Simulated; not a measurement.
Geometry optimisation, DFT r2SCAN-D3(BJ), scalar-relativistic, plane waves, PAW.

Input file:

```yaml
crystal:
  lattice:
    - [7.36, 0.0, 0.0]
    - [-3.68, 6.373947, 0.0]
    - [0.0, 0.0, 14.9]
  atoms:
    - { symbol: Zr, position: [0.0, 0.0, 0.16442953] }
    - { symbol: S, position: [0.33333333, 0.16666667, 0.26174497] }
    - { symbol: S, position: [0.16666667, 0.33333333, 0.06711409] }
    - { symbol: Zr, position: [0.0, 0.5, 0.16442953] }
    - { symbol: S, position: [0.33333333, 0.66666666, 0.26174497] }
    - { symbol: S, position: [0.16666666, 0.83333333, 0.06711409] }
    - { symbol: Zr, position: [0.5, 0.0, 0.16442953] }
    - { symbol: S, position: [0.83333333, 0.16666667, 0.26174497] }
    - { symbol: S, position: [0.66666667, 0.33333333, 0.06711409] }
    - { symbol: Zr, position: [0.5, 0.5, 0.16442953] }
    - { symbol: S, position: [0.83333333, 0.66666666, 0.26174497] }
    - { symbol: S, position: [0.66666666, 0.83333333, 0.06711409] }
    - { symbol: S, position: [0.83333333, 0.66666666, 0.40604027] }
    - { symbol: H, position: [0.5, 0.5, 0.30536913] }
    - { symbol: H, position: [0.82584424, 0.84258984, 0.43288591] }
basis:
  ecutwfc: 500.0
kpoints:
  mp_grid: { grid: [2, 2, 1] }
hamiltonian:
  xc: r2scan
  dispersion: d3bj
scf:
  occupations: { method: gaussian, width: 0.05 }
  lower_state_search: "off"
relax:
  f_tol: 0.03
  max_steps: 60
  adjacent_minimum: "off"
```

Launched with:

```bash
$ dft run input.yaml --threads 2 --pin off --max-ram 5120MiB --backend cpu --events-out ev --progress --plain --runs-dir out
```

Where does it end, and by what steps?

The calculation hadn't finished when its time ran out. The force dipped under the threshold on the way, but the program's further checks kept it going. Limits of this set-up: slab without dipole correction. After 33 steps the energy has fallen by 0.962 eV; H15 moved furthest, 1.31 Å.

```csv
step,energy less start (eV),largest force component (eV/Å),accepted
0,0.0000,1.387,yes
2,-0.7652,0.944,yes
4,-0.9185,0.242,yes
6,-0.9384,0.093,yes
8,-0.9431,0.029,yes
10,-0.9432,0.301,no
12,-0.9462,0.103,yes
14,-0.9480,0.180,yes
16,-0.9501,0.017,yes
18,-0.9512,0.341,no
20,-0.9526,0.025,yes
22,-0.9531,0.319,no
24,-0.9555,0.082,yes
26,-0.9574,0.138,yes
28,-0.9586,0.302,no
30,-0.9584,0.312,no
32,-0.9608,0.154,yes
33,-0.9615,0.141,yes
```

```xyz
15
Lattice="7.3600 0.0000 0.0000 -3.6800 6.3739 0.0000 0.0000 0.0000 14.9000" Properties=species:S:1:pos:R:3
Zr -0.023 0.169 2.295
S 1.760 0.929 3.928
S 0.071 2.260 0.993
Zr -1.795 3.231 2.285
S -0.242 4.391 3.926
S -1.887 5.382 0.925
Zr 3.670 0.093 2.411
S 5.513 1.158 3.827
S 3.541 2.266 1.130
Zr 1.755 3.234 2.870
S 3.789 4.399 3.890
S 1.815 5.262 1.140
S 4.166 4.546 5.908
H 1.827 3.279 4.688
H 2.937 4.077 6.233
```

Run time: 29 min on 2 threads of Arm Neoverse N1 (shared host), peak memory 2.6 GiB.
